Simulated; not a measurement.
Ligand-field states of cis-Ni(acnac)2 (C10H16N2NiO2) at its PBE-D4/def2-SVP geometry (relaxed as a singlet).

```xyz
31

Ni    0.049    0.009    0.008
O     1.100    1.278    0.892
C     0.708    2.335    1.510
C     1.823    3.155    2.120
C    -0.630    2.743    1.640
C    -1.702    2.007    1.085
C    -3.121    2.504    1.262
N    -1.518    0.880    0.403
H     1.450    4.055    2.642
H     2.396    2.528    2.835
H     2.536    3.461    1.327
H    -0.855    3.665    2.191
H    -3.155    3.441    1.848
H    -3.741    1.747    1.786
H    -3.596    2.697    0.277
H    -2.399    0.470    0.068
O     1.699   -0.800   -0.335
C     1.927   -1.884   -0.987
C     3.387   -2.267   -1.077
C     0.940   -2.688   -1.581
C    -0.437   -2.370   -1.514
C    -1.447   -3.283   -2.175
N    -0.890   -1.289   -0.887
H     3.546   -3.192   -1.661
H     3.960   -1.438   -1.540
H     3.799   -2.405   -0.056
H     1.244   -3.597   -2.115
H    -0.957   -4.131   -2.688
H    -2.050   -2.728   -2.923
H    -2.152   -3.697   -1.423
H    -1.914   -1.203   -0.933
```

CASSCF(8,5) on the Ni 3d shell in def2-SVP, averaged with equal weights over 10 triplets and 15 singlets, then SC-NEVPT2; no spin–orbit coupling. The space holds no ligand orbitals and no second d shell, so covalent complexes are described poorly.

Problem. Estimate the states' energies above the lowest.

Solution. 
```
     state  CASSCF (cm⁻¹)  NEVPT2 (cm⁻¹)
 triplet 1              0           3696
 triplet 2            287           2916
 triplet 3           1127           4637
 triplet 4           7776          11598
 triplet 5          16515          24447
 triplet 6          17188          25741
 triplet 7          17594          26586
 triplet 8          25493          30462
 triplet 9          34352          39333
triplet 10          35553          41548
 singlet 1           3723              0
 singlet 2          17209          18042
 singlet 3          17827          19753
 singlet 4          18065          19788
 singlet 5          20716          22623
 singlet 6          33017          39653
 singlet 7          34962          41837
 singlet 8          36569          42335
 singlet 9          37255          43673
singlet 10          39183          44525
singlet 11          41572          47454
singlet 12          42000          47770
singlet 13          43254          50057
singlet 14          43410          50120
singlet 15          73024          73475
```
The lowest NEVPT2 state is a singlet. Run time 8.3 min (2 threads of AMD EPYC 7R13 on a shared host and a share (18 GiB) of an NVIDIA H100 80GB HBM3), peak host memory 2.6 GiB.
